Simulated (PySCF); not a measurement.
The geometry has D5d symmetry (within 0.05 Å) and had no frequency check at the DFT level, so a distortion to lower symmetry isn't ruled out.

Excitations are Tamm–Dancoff values on a coarser integration grid. The basis has no diffuse functions, so Rydberg states are missing or too high.

1,12-H2-para-carborane (charge 0, multiplicity 1)

Computed with PBE-D3(BJ)/def2-SVP // PBE0-D3(BJ)/def2-SVP (PySCF).

```
Quantity                                                 Value
----------------------  --------------------------------------
HOMO                                                  -7.85 eV
dipole moment                                           0.00 D
LUMO                                                  -0.97 eV
HOMO–LUMO gap                                          6.88 eV
S1 excitation (TDA)                                    6.99 eV
S1 oscillator strength                                   0.000
total energy                                      -331.4207 Ha
cost                    about 26 core-minutes (a rough figure)
```

Bonds (Å): C1–B2 1.696, C1–B5 1.696, C1–B6 1.696, C1–B7 1.696, C1–B12 1.696, C1–H13 1.090, B2–B5 1.776, B2–B6 1.776, B2–B10 1.767, B2–B11 1.767, B2–H14 1.196, B3–B4 1.776, B3–B7 1.767, B3–C8 1.696, B3–B9 1.776, B3–B12 1.767, B3–H15 1.196, B4–B6 1.767, B4–B7 1.767, B4–C8 1.696, B4–B11 1.776, B4–H16 1.196, B5–B9 1.767, B5–B10 1.767, B5–B12 1.776, B5–H17 1.196, B6–B7 1.776, B6–B11 1.767, B6–H18 1.196, B7–B12 1.776, B7–H19 1.196, C8–B9 1.696, C8–B10 1.696, C8–B11 1.696, C8–H20 1.090, B9–B10 1.776, B9–B12 1.767, B9–H21 1.196, B10–B11 1.776, B10–H22 1.196, B11–H23 1.196, B12–H24 1.196. Angles (°): B2–C1–B5 63.1, B2–C1–B6 63.1, B2–C1–B7 115.8, B2–C1–B12 115.8, B2–C1–H13 117.1, B5–C1–B6 115.8, B5–C1–B7 115.8, B5–C1–B12 63.1, B5–C1–H13 117.1, B6–C1–B7 63.1, B6–C1–B12 115.8, B6–C1–H13 117.1, B7–C1–B12 63.1, B7–C1–H13 117.1, B12–C1–H13 117.1, C1–B2–B5 58.4, C1–B2–B6 58.4, C1–B2–B10 103.9, C1–B2–B11 103.9, C1–B2–H14 121.0, B5–B2–B6 108.0, B5–B2–B10 59.8, B5–B2–B11 108.1, B5–B2–H14 119.9, B6–B2–B10 108.1, B6–B2–B11 59.8, B6–B2–H14 119.9, B10–B2–B11 60.3, B10–B2–H14 126.0, B11–B2–H14 126.0, B4–B3–B7 59.8, B4–B3–C8 58.4, B4–B3–B9 108.0, B4–B3–B12 108.1, B4–B3–H15 119.9, B7–B3–C8 103.9, B7–B3–B9 108.1, B7–B3–B12 60.3, B7–B3–H15 126.0, C8–B3–B9 58.4, C8–B3–B12 103.9, C8–B3–H15 121.0, B9–B3–B12 59.8, B9–B3–H15 119.9, B12–B3–H15 126.0, B3–B4–B6 108.1, B3–B4–B7 59.8, B3–B4–C8 58.4, B3–B4–B11 108.0, B3–B4–H16 119.9, B6–B4–B7 60.3, B6–B4–C8 103.9, B6–B4–B11 59.8, B6–B4–H16 126.0, B7–B4–C8 103.9, B7–B4–B11 108.1, B7–B4–H16 126.0, C8–B4–B11 58.4, C8–B4–H16 121.0, B11–B4–H16 119.9, C1–B5–B2 58.4, C1–B5–B9 103.9, C1–B5–B10 103.9, C1–B5–B12 58.4, C1–B5–H17 121.0, B2–B5–B9 108.1, B2–B5–B10 59.8, B2–B5–B12 108.0, B2–B5–H17 119.9, B9–B5–B10 60.3, B9–B5–B12 59.8, B9–B5–H17 126.0, B10–B5–B12 108.1, B10–B5–H17 126.0, B12–B5–H17 119.9, C1–B6–B2 58.4, C1–B6–B4 103.9, C1–B6–B7 58.4, C1–B6–B11 103.9, C1–B6–H18 121.0, B2–B6–B4 108.1, B2–B6–B7 108.0, B2–B6–B11 59.8, B2–B6–H18 119.9, B4–B6–B7 59.8, B4–B6–B11 60.3, B4–B6–H18 126.0, B7–B6–B11 108.1, B7–B6–H18 119.9, B11–B6–H18 126.0, C1–B7–B3 103.9, C1–B7–B4 103.9, C1–B7–B6 58.4, C1–B7–B12 58.4, C1–B7–H19 121.0, B3–B7–B4 60.3, B3–B7–B6 108.1, B3–B7–B12 59.8, B3–B7–H19 126.0, B4–B7–B6 59.8, B4–B7–B12 108.1, B4–B7–H19 126.0, B6–B7–B12 108.0, B6–B7–H19 119.9, B12–B7–H19 119.9, B3–C8–B4 63.1, B3–C8–B9 63.1, B3–C8–B10 115.8, B3–C8–B11 115.8, B3–C8–H20 117.1, B4–C8–B9 115.8, B4–C8–B10 115.8, B4–C8–B11 63.1, B4–C8–H20 117.1, B9–C8–B10 63.1, B9–C8–B11 115.8, B9–C8–H20 117.1, B10–C8–B11 63.1, B10–C8–H20 117.1, B11–C8–H20 117.1, B3–B9–B5 108.1, B3–B9–C8 58.4, B3–B9–B10 108.0, B3–B9–B12 59.8, B3–B9–H21 119.9, B5–B9–C8 103.9, B5–B9–B10 59.8, B5–B9–B12 60.3, B5–B9–H21 126.0, C8–B9–B10 58.4, C8–B9–B12 103.9, C8–B9–H21 121.0, B10–B9–B12 108.1, B10–B9–H21 119.9, B12–B9–H21 126.0, B2–B10–B5 60.3, B2–B10–C8 103.9, B2–B10–B9 108.1, B2–B10–B11 59.8, B2–B10–H22 126.0, B5–B10–C8 103.9, B5–B10–B9 59.8, B5–B10–B11 108.1, B5–B10–H22 126.0, C8–B10–B9 58.4, C8–B10–B11 58.4, C8–B10–H22 121.0, B9–B10–B11 108.0, B9–B10–H22 119.9, B11–B10–H22 119.9, B2–B11–B4 108.1, B2–B11–B6 60.3, B2–B11–C8 103.9, B2–B11–B10 59.8, B2–B11–H23 126.0, B4–B11–B6 59.8, B4–B11–C8 58.4, B4–B11–B10 108.0, B4–B11–H23 119.9, B6–B11–C8 103.9, B6–B11–B10 108.1, B6–B11–H23 126.0, C8–B11–B10 58.4, C8–B11–H23 121.0, B10–B11–H23 119.9, C1–B12–B3 103.9, C1–B12–B5 58.4, C1–B12–B7 58.4, C1–B12–B9 103.9, C1–B12–H24 121.0, B3–B12–B5 108.1, B3–B12–B7 59.8, B3–B12–B9 60.3, B3–B12–H24 126.0, B5–B12–B7 108.0, B5–B12–B9 59.8, B5–B12–H24 119.9, B7–B12–B9 108.1, B7–B12–H24 119.9, B9–B12–H24 126.0.
Charge 0, spin multiplicity 1.
